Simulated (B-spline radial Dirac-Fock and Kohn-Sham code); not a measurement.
Es²⁺: input and output of one calculation

ΔSCF core binding energies without Breit or QED terms, calculated with an atomic code on a B-spline grid. Keys: rel is the Hamiltonian (dirac, or spin-free x2c and nr, where L3 and M5 stand for the whole 2p and 3d shells), method is hf or an exchange,correlation pair (spin-unpolarised, also for the hole states), nuc the nuclear model, radius_factor scales its radius, rmax is the box in bohr, h the logarithmic mesh step, order the B-spline order, points the quadrature points per cell, c_factor scales the speed of light, and damp, ndamp, maxit and tol steer the iteration. The run stops when the commutator error falls below 10·tol·max(1, Z/10), or the numerical noise floor, and the energy has settled to about 1e-8 Ha; the virial ratio is −V/T.

Input (task.json):

```json
{"items": [{"Z": 99, "q": 2, "cfg": [[1, 0, 2], [2, 0, 2], [2, 1, 6], [3, 0, 2], [3, 1, 6], [3, 2, 10], [4, 0, 2], [4, 1, 6], [4, 2, 10], [4, 3, 14], [5, 0, 2], [5, 1, 6], [5, 2, 10], [5, 3, 11], [6, 0, 2], [6, 1, 6]], "A": 252, "rrms": 5.8505, "do": "settings", "holes": ["K", "L3", "M5"],
  "settings": [{"rel": "dirac", "method": "hf", "nuc": "fermi", "radius_factor": 1.0, "rmax": 45.0, "h": 0.5, "order": 8, "points": 10, "c_factor": 1.0, "maxit": 60, "damp": 0.5, "ndamp": 3, "tol": 1e-08}]}]}
```

Command: `python xray2_run.py task.json out`

Ground-state iterations:

```
iter   energy (Ha)        error
   1   -33935.09260100  7.77e+00
   2   -33942.94551652  1.18e+00
   3   -33949.55234805  2.70e-01
   4   -33949.88954571  8.12e-02
   5   -33949.93372776  4.29e-02
   6   -33949.93774486  3.95e-03
   7   -33949.93784982  8.84e-04
   8   -33949.93785830  1.14e-03
   9   -33949.93786531  3.19e-05
  10   -33949.93786534  1.47e-05
  11   -33949.93786534  4.70e-07
```

The ground state converged in 11 iterations, with total energy -33949.93787 Ha, virial ratio 1.78300 and highest orbital energy -25.15 eV. ΔSCF binding energies: K (1s) 139372.4 eV, L3 (2p3/2) 20480.8 eV, M5 (3d5/2) 4402.2 eV.
